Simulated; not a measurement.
All-electron atom: neutral seaborgium in [Rn] 5f14 6d4 7s2. Calculated with a radial shooting solver on a logarithmic mesh with Libxc functionals: scalar-relativistic Kohn-Sham, SOGGA, spin-polarised, spherical densities, finite nucleus; open shells are filled with parallel spins first (spin-orbit coupling, left out, can overturn this in heavy ions); Fermi nuclear charge, rms radius 5.97 fm (estimated from 0.836 A^(1/3) + 0.57 fm).

Normalised radial functions P(r) = r R(r), r in bohr:

r            6p up  6p down    7s up
0.0008901   0.0036   0.0036   0.0358
0.001226    0.0058   0.0059   0.0419
0.001675    0.0094   0.0095   0.0477
0.002306    0.0152   0.0154   0.0529
0.003176    0.0244   0.0248   0.0559
0.004339    0.0383   0.0389   0.0548
0.005975    0.0596   0.0605   0.0472
0.008162    0.0887   0.0901   0.0307
0.01124     0.1273   0.1292   0.0030
0.01536     0.1681   0.1706  -0.0323
0.02115     0.1981   0.2011  -0.0669
0.02912     0.1869   0.1897  -0.0802
0.03979     0.1028   0.1043  -0.0503
0.05479    -0.0652  -0.0661   0.0273
0.07485    -0.2346  -0.2381   0.1022
0.1031     -0.2434  -0.2471   0.0872
0.142       0.0256   0.0261  -0.0498
0.1939      0.3408   0.3459  -0.1528
0.2671      0.2464   0.2499  -0.0309
0.3649     -0.2809  -0.2854   0.1873
0.5025     -0.5268  -0.5342   0.1288
0.692       0.0350   0.0375  -0.2047
0.9453      0.7879   0.8001  -0.3143
1.302       1.0038   1.0087   0.0156
1.779       0.6840   0.6742   0.4660
2.449       0.2792   0.2695   0.6761
3.346       0.0694   0.0667   0.5588
4.608       0.0086   0.0084   0.2929
6.346       0.0004   0.0005   0.0974
8.669       0.0000   0.0000   0.0194

6p up: eigenvalue -40.684 eV, 4 radial nodes at r = 0.0490, 0.139, 0.313, 0.683 bohr, <r> = 1.38 bohr, 90 % of the charge inside 1.99 bohr. 6p down: eigenvalue -39.165 eV, 4 radial nodes at r = 0.0490, 0.139, 0.313, 0.682 bohr, <r> = 1.36 bohr, 90 % of the charge inside 1.96 bohr. 7s up: eigenvalue -7.430 eV, 6 radial nodes at r = 0.0116, 0.0496, 0.129, 0.278, 0.573, 1.29 bohr, <r> = 2.94 bohr, 90 % of the charge inside 4.30 bohr.

Cost: the calculation behind this took 0.5 s of wall time on one thread (processor not recorded).
